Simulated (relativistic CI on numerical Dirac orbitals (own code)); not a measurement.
## Calculated levels, Ds109+

Method of calculation: Dirac equation for one electron, model QED (radiative potential, 1s self-energy scaled to tabulated hydrogen-like ionisation energies) (own radial code, finite nucleus).

CI space: 1s, 2s, 2p, 3s, 3p, 3d, 4s, 4p, 4d, 4f, 5s, 5p, 5d, 5f, 5g, 6s, 6p, 6d. Levels of other configurations are missing.

The lowest level is 1s 2S_1/2, with 100 % of that term; Hund's rules for 1s give 2S with J = 1/2, in agreement.

| No. | Configuration | Term | J | E (Ry) | % | Landé g |
| --- | --- | --- | --- | --- | --- | --- |
| 1 | 1s | 2S | 1/2 | 0.0 | 100 | 1.473 |
| 2 | 2p | 2P° | 1/2 | 11026.9 | 100 | 0.524 |
| 3 | 2s | 2S | 1/2 | 11050.3 | 100 | 1.862 |
| 4 | 2p | 2P° | 3/2 | 11866.8 | 100 | 1.245 |
| 5 | 3p | 2P° | 1/2 | 13349.1 | 100 | 0.607 |
| 6 | 3s | 2S | 1/2 | 13356.0 | 100 | 1.943 |
| 7 | 3d | 2D | 3/2 | 13599.0 | 100 | 0.759 |
| 8 | 3p | 2P° | 3/2 | 13599.5 | 100 | 1.294 |
| 9 | 3d | 2D | 5/2 | 13653.3 | 100 | 1.163 |
| 10 | 4p | 2P° | 1/2 | 14121.6 | 100 | 0.634 |
| 11 | 4s | 2S | 1/2 | 14124.3 | 100 | 1.970 |
| 12 | 4d | 2D | 3/2 | 14224.7 | 100 | 0.777 |
| 13 | 4p | 2P° | 3/2 | 14224.9 | 100 | 1.311 |
| 14 | 4f | 2F° | 5/2 | 14247.8 | 100 | 0.836 |
| 15 | 4d | 2D | 5/2 | 14247.9 | 100 | 1.179 |
| 16 | 4f | 2F° | 7/2 | 14258.6 | 100 | 1.123 |
| 17 | 5p | 2P° | 1/2 | 14463.1 | 100 | 0.646 |
| 18 | 5s | 2S | 1/2 | 14464.4 | 100 | 1.982 |
| 19 | 5d | 2D | 3/2 | 14514.8 | 100 | 0.785 |
| 20 | 5p | 2P° | 3/2 | 14514.9 | 100 | 1.320 |
| 21 | 5f | 2F° | 5/2 | 14526.7 | 100 | 0.843 |
| 22 | 5d | 2D | 5/2 | 14526.7 | 100 | 1.187 |
| 23 | 5g | 2G | 7/2 | 14532.2 | 100 | 0.875 |
| 24 | 5f | 2F° | 7/2 | 14532.2 | 100 | 1.130 |
| 25 | 5g | 2G | 9/2 | 14535.4 | 100 | 1.098 |
| 26 | 6p | 2P° | 1/2 | 14642.4 | 100 | 0.652 |
| 27 | 6s | 2S | 1/2 | 14643.1 | 100 | 1.989 |
| 28 | 6d | 2D | 3/2 | 14671.8 | 100 | 0.790 |
| 29 | 6p | 2P° | 3/2 | 14671.8 | 100 | 1.324 |
| 30 | 6d | 2D | 5/2 | 14678.7 | 100 | 1.191 |

Energies count from the lowest computed level; ° marks odd parity.

Timing: a run of the calculation behind this needed 1.5 s on one thread (processor not recorded).
